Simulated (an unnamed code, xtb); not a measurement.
**C4H3ClP2: which of two isomers lies lower**

Structure a is `ClC1=CP=CP=C1`, a singlet and structure b is `ClC1=PC=CP=C1`, a singlet. Both are isolated molecules in the gas phase, relaxed with r2SCAN-D4/def2-SVP.

a (Å):

```yaml
atoms:
  - { symbol: C, position_ang: [-2.7130, 0.0207, 1.5247] }
  - { symbol: C, position_ang: [-2.6917, 0.4324, 2.8589] }
  - { symbol: C, position_ang: [-0.7898, -1.4478, 3.3731] }
  - { symbol: C, position_ang: [-1.9451, -0.9937, 0.9491] }
  - { symbol: Cl, position_ang: [-3.8245, 0.8693, 0.4566] }
  - { symbol: P, position_ang: [-1.7120, -0.2014, 4.1510] }
  - { symbol: P, position_ang: [-0.7662, -2.0080, 1.7316] }
  - { symbol: H, position_ang: [-3.3683, 1.2497, 3.1318] }
  - { symbol: H, position_ang: [-0.0954, -1.9781, 4.0405] }
  - { symbol: H, position_ang: [-2.0971, -1.1784, -0.1200] }
```

b (Å):

```yaml
atoms:
  - { symbol: C, position_ang: [-3.1045, -0.1244, 1.3599] }
  - { symbol: C, position_ang: [-3.2366, 0.1369, 2.7171] }
  - { symbol: C, position_ang: [-0.7702, -0.9282, 3.1553] }
  - { symbol: C, position_ang: [-0.6483, -1.1856, 1.7937] }
  - { symbol: Cl, position_ang: [-4.4476, 0.3378, 0.3244] }
  - { symbol: P, position_ang: [-2.1024, -0.1923, 4.0036] }
  - { symbol: P, position_ang: [-1.7632, -0.8675, 0.4909] }
  - { symbol: H, position_ang: [-4.1738, 0.6133, 3.0344] }
  - { symbol: H, position_ang: [0.0731, -1.2197, 3.7964] }
  - { symbol: H, position_ang: [0.2841, -1.6625, 1.4579] }
```

Energies in hartree; the thermal terms are from GFN2-xTB frequencies at re-optimised GFN2-xTB minima (ideal gas, soft modes damped towards free rotors, one conformer each, 298.15 K, 1 atm) and include the zero-point energy:

|  | a | b |
| --- | --- | --- |
| E, CCSD(T)/def2-SVP | −1294.648695 | −1294.643402 |
| E, MP2/def2-SVP | −1294.561108 | −1294.554802 |
| E, MP2/def2-TZVPP | −1295.353645 | −1295.346667 |
| zero-point energy | 0.056365 | 0.056322 |
| H(298 K) − E | 0.064145 | 0.064158 |
| G(298 K) − E | 0.024872 | 0.024116 |

Problem. Correct the CCSD(T) difference for the basis set by the MP2 change, then work out ΔE, ΔE₀, ΔH and ΔG for a → b in kJ/mol (1 Eh = 2625.50 kJ/mol) and the equilibrium ratio [b]/[a].

Solution. 1. Differences b − a: CCSD(T) +0.005293, MP2 in the small set +0.006306, MP2 in the large set +0.006978 Eh.
2. ΔE = +0.005293 + (+0.006978 − (+0.006306)) = +0.005965 Eh = +15.66 kJ/mol.
3. ΔE₀ = ΔE + ΔZPE = +0.005965 + (−0.000043) Eh = +15.55 kJ/mol.
4. ΔH = ΔE + (+0.000013) Eh = +15.70 kJ/mol.
5. ΔG = ΔE + (−0.000756) Eh = +13.68 kJ/mol, so ΔS = (ΔH − ΔG)/T = +6.8 J/(mol K).
6. kT = 0.9442 mEh, so K = [b]/[a] = exp(−ΔG/kT) = exp(−5.52) ≈ 0.004.

Structure a is favoured at this temperature. An error of 4 kJ/mol in ΔG would change K by a factor of 5. HF/STO-3G gave ΔE the other sign. Mirror images and further conformers aren't counted.

As drawn, both hold the same kinds of bond in the same numbers.

Other levels gave ΔE = +5.0 (GFN2-xTB); −6.7 (HF/STO-3G, GFN2-xTB geometries); +14.9 (r2SCAN-D4/def2-SVP//GFN2-xTB); +14.1 (r2SCAN-D4/def2-SVP); +16.2 (HF/def2-SVP); +16.6 (MP2/def2-SVP); +13.9 (CCSD(T)/def2-SVP) kJ/mol. The correlated steps freeze 19 core orbitals. Programs: unnamed code, xtb 6.7.1.

Wall-clock times with 10 atoms in the input: unnamed code (10 runs), 0.42 to 29 s each. They ran on 2 threads of Intel Xeon at 2.7 GHz. The hosts were shared, and the unnamed code was a development build.
